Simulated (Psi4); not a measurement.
H2SSeTe (SMILES S[Te][SeH]), singlet, at a GFN2-xTB geometry (core potentials on Te).

Here is a job for Psi4.
```
memory 2 GB

molecule mol {
0 1
  Te   -0.540579   -0.097514    0.666493
  S    -1.886581   -0.216891   -1.310439
  H    -2.077569    1.084410   -1.494655
  Se    1.722932    0.171608   -0.347903
  H     1.793291    1.621928   -0.367231
}

set basis def2-sv(p)
set reference rks

energy('cam-b3lyp')
print_variables()
```

**Question.** What dipole moment does CAM-B3LYP/def2-SV(P) run with Psi4 give?

**Answer.** 1.78 D

**Question.** What number of basis functions does CAM-B3LYP/def2-SV(P) give?

**Answer.** 80

**Question.** What total energy does CAM-B3LYP/def2-SV(P) give?

**Answer.** -3068.684851 Ha
